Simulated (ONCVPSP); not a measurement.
**Cutoff test, Cd (Z = 48), ONCV**

cadmium, optimised norm-conserving Vanderbilt (ONCV), made with ONCVPSP 4.0.1 (PBE, scalar-relativistic). Core [Ar] 3d10, reference 4s2 4p6 4d10 5s1.75 5p0.25. Waves: 4s+5s: rc 1.55 bohr, ncon 3, nbas 8, qcut 9.2 1/bohr, 2 projectors; 4p+5p: rc 1.90 bohr, ncon 5, nbas 9, qcut 7.3 1/bohr, 2 projectors; 4d: rc 1.80 bohr, ncon 4, nbas 9, qcut 10.1 1/bohr, 2 projectors, debl 3.7 Ha. Local part: polynomial inside 1.55 bohr (lpopt 4, dvloc0 4 Ha). Core correction: Teter function, fcfact 5.5, rcfact 1.2.

Q: For each optimised wave give the share of its norm inside rc, the residual kinetic energy above qcut (Ha) and the cutoffs (Ha) for errors of 10, 1, 0.1 and 0.01 mHa per electron.

A:

| wave | norm inside rc | residual KE | 10 mHa | 1 mHa | 0.1 mHa | 0.01 mHa |
| --- | --- | --- | --- | --- | --- | --- |
| 4s | 0.974 | 1.1e-07 | 19.5 | 26.1 | 31.4 | 35.4 |
| 5s | 0.073 | 8.2e-08 | 13.6 | 23.6 | 29.9 | 34.6 |
| 4p | 0.986 | 4.5e-06 | 16.0 | 19.9 | 22.9 | 26.2 |
| 5p | 0.043 | 2.9e-07 | 10.2 | 15.2 | 19.3 | 22.5 |
| 4d | 0.839 | 6.8e-09 | 25.1 | 31.5 | 36.9 | 41.3 |
| d projector 2 | 0.113 | 4.4e-08 | 24.6 | 32.0 | 38.0 | 42.8 |

The occupied waves need 32 Ha and 37 Ha for 1 and 0.1 mHa. 1 of 4 tests not solved or not reliable.

The ONCVPSP run behind this took 5.8 s of wall time on one thread (processor not recorded).
